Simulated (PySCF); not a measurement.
Method: PBE-D3(BJ)/def2-TZVP // B3LYP-D3(BJ)/def2-TZVP (PySCF). Gas-phase values, no solvent. One relaxed conformer stands for a flexible species; it need not be the lowest. 

Reference species (SMILES): `O1[SiH2][SiH2]O[SiH2]1` (neutral, multiplicity 1).

```yaml
LUMO: -1.57 eV
S1 oscillator strength: 0.017
HOMO: -6.74 eV
```

After one change: the LUMO drops by 1.73 eV; the S1 oscillator strength is nearly the same; the HOMO goes up by 0.36 eV.

**Question.** What was changed between the two runs? The new species is one of these.
(A) `O[Si@@]1([SiH3])O[SiH2]1` (H–O–Si–Si torsion 178°)
(B) `O=[Si]([SiH3])[SiH2]O` (Si–Si–Si–O torsion 1°, Si–Si–O–H torsion -179°)
(C) `O[SiH]1[SiH2]O[SiH2]1` (H–O–Si–Si torsion 44°)
(D) `O=[SiH][Si@@H](O)[SiH3]` (O–Si–Si–Si torsion 119°, Si–Si–O–H torsion -2°)

**Answer.** D, `O=[SiH][Si@@H](O)[SiH3]` (O–Si–Si–Si torsion 119°, Si–Si–O–H torsion -2°)
